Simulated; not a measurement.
Species: At XXXIII. Configuration: [Kr] 4d10 4f7 (the NIST ground configuration).

Method: non-relativistic Kohn-Sham, PBE, spin-polarised, spherical densities, point nucleus; open shells are filled with parallel spins first (spin-orbit coupling, left out, can overturn this in heavy ions); relativity is left out, which matters for an element this heavy; computed with a radial shooting solver on a logarithmic mesh with Libxc functionals.

Energy parts (eV):
part                       energy
total                  -564713.21
kinetic                 564626.58
electron-nucleus      -1281767.80
Hartree                 161695.29
exchange-correlation     -9267.28

Orbitals (lengths in bohr, moments of r in powers of bohr; <r^-3> diverges for s and p1/2):
| orbital | occ. | eigenvalue (eV) | <r^4> | <r> | <1/r> | <r^-3> |
|---|---|---|---|---|---|---|
| 1s down | 1 | -86263.38 | 4.513e-07 | 0.01780 | 84.45 | - |
| 1s up | 1 | -86263.35 | 4.513e-07 | 0.01780 | 84.45 | - |
| 2s up | 1 | -15584.22 | 0.00007164 | 0.07474 | 19.95 | - |
| 2s down | 1 | -15583.57 | 0.00007160 | 0.07474 | 19.95 | - |
| 2p up | 3 | -15069.40 | 0.00004463 | 0.06309 | 19.99 | 21950 |
| 2p down | 3 | -15069.04 | 0.00004461 | 0.06309 | 19.99 | 21960 |
| 3s up | 1 | -4607.557 | 0.002329 | 0.1868 | 7.817 | - |
| 3s down | 1 | -4595.859 | 0.002320 | 0.1865 | 7.830 | - |
| 3p up | 3 | -4361.962 | 0.002037 | 0.1775 | 7.775 | 4905 |
| 3p down | 3 | -4351.427 | 0.002026 | 0.1772 | 7.788 | 4923 |
| 3d up | 5 | -3904.110 | 0.001324 | 0.1544 | 7.709 | 881.8 |
| 3d down | 5 | -3896.686 | 0.001314 | 0.1541 | 7.721 | 885.0 |
| 4s up | 1 | -1816.615 | 0.04024 | 0.3889 | 3.648 | - |
| 4s down | 1 | -1805.017 | 0.04058 | 0.3897 | 3.635 | - |
| 4p up | 3 | -1706.085 | 0.04088 | 0.3874 | 3.582 | 1360 |
| 4p down | 3 | -1694.397 | 0.04127 | 0.3884 | 3.568 | 1348 |
| 4d up | 5 | -1503.290 | 0.04078 | 0.3806 | 3.454 | 228.5 |
| 4d down | 5 | -1491.092 | 0.04133 | 0.3819 | 3.438 | 225.9 |
| 4f up | 7 | -1234.248 | 0.03540 | 0.3583 | 3.252 | 59.09 |
| 4f down | 0 | -1219.995 | 0.03630 | 0.3601 | 3.239 | 58.67 |

The highest occupied level is 4f up at -1234.2 eV. For comparison, the ionisation energy in NIST's Atomic Spectra Database is 1250 eV (theoretical). In exact Kohn-Sham theory the highest level is minus the ionisation energy, but local and semilocal functionals leave it too shallow, through self-interaction and a potential that decays too fast; potentials with the right tail come closer. The electron density at the nucleus is 4.417e+05 e/bohr^3. Summed over all electrons, <r^2> = 4.668 bohr^2, which gives a Langevin (diamagnetic) susceptibility term of -3.7 x 10^-6 cm^3/mol.

Run time: the run behind this took 0.22 s (wall time) on one thread (processor not recorded).
